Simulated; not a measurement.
`C[O][SnH3]` + `OCS` → `SC[O][SnH3]` + CH₃OH  (ligand exchange at the Sn–O bond)

Calculated with an electronic-structure code (gas phase, PBE0-D4/def2-TZVP geometries, no zero-point term in ΔE). CCSD(T)/CBS is the MP2 limit (def2-TZVPP, def2-QZVPP) plus CCSD(T) − MP2 in def2-TZVPP, frozen cores. This one scheme is used for every species. DFT in def2-TZVPP. def2 core potentials past Kr. For Sn outer-core shells are correlated without core-valence functions, which leaves a few kJ/mol of doubt a bond. Each species was taken in one conformer, which may not be the lowest.

```json
{"level": "PBE-D4", "ΔE (kcal/mol)": "-6.2"}
{"level": "PBE0-D4", "ΔE (kcal/mol)": "-5.9"}
{"level": "ωB97M-V", "ΔE (kcal/mol)": "-5.5"}
{"level": "B2PLYP", "ΔE (kcal/mol)": "-5.0"}
{"level": "PBE0", "ΔE (kcal/mol)": "-5.2"}
{"level": "CCSD(T)/def2-TZVPP", "ΔE (kcal/mol)": "-5.5"}
{"level": "HF/def2-QZVPP", "ΔE (kcal/mol)": "-3.4"}
{"level": "MP2/CBS(def2)", "ΔE (kcal/mol)": "-6.1"}
```

(1) What does CCSD(T)/CBS give? (Estimate.)

Largest T1 diagnostic among the species: 0.014.

Answers

(1) The calculation gave: -5.7 kcal/mol. The listed levels differ from it by -0.5, -0.2, 0.2, 0.7, 0.5, 0.2, 2.3, -0.4 kcal/mol.

In def2-TZVPP, CCSD(T) changes the Hartree–Fock value by −1.9 kcal/mol (the triples alone add −0.5 kcal/mol) and MP2 changes it by −2.3 kcal/mol. The D4 term adds −1.3 kcal/mol with B3LYP and −0.7 kcal/mol with PBE0; it sums over pairs of atoms, weighted by their polarisabilities, and B3LYP, whose exchange is more repulsive, gets the larger term.

B3LYP here is the variant with VWN-RPA as its local correlation; programs differ in this.

CCSD(T)/CBS has its own doubt, a few kJ/mol and more with outer-core shells, so smaller differences from it don't rank the levels.

Wall times of runs on species here (6 to 10 atoms): PBE0-D4/def2-TZVPP single point (4 runs), 1.2 to 2.9 s each on 2 to 4 threads; wB97M-V/def2-TZVPP single point (4 runs), 3.8 to 12 s each on 2 to 4 threads; MP2/def2-QZVPP single point (3 runs), 7.5 to 19 s each on 2 to 4 threads; CCSD(T)/def2-QZVPP single point, 87 s on 2 threads. They ran on Arm Neoverse V1 or Intel Xeon Platinum 8488C (where recorded). Some hosts were shared with other jobs. The program was a development build.
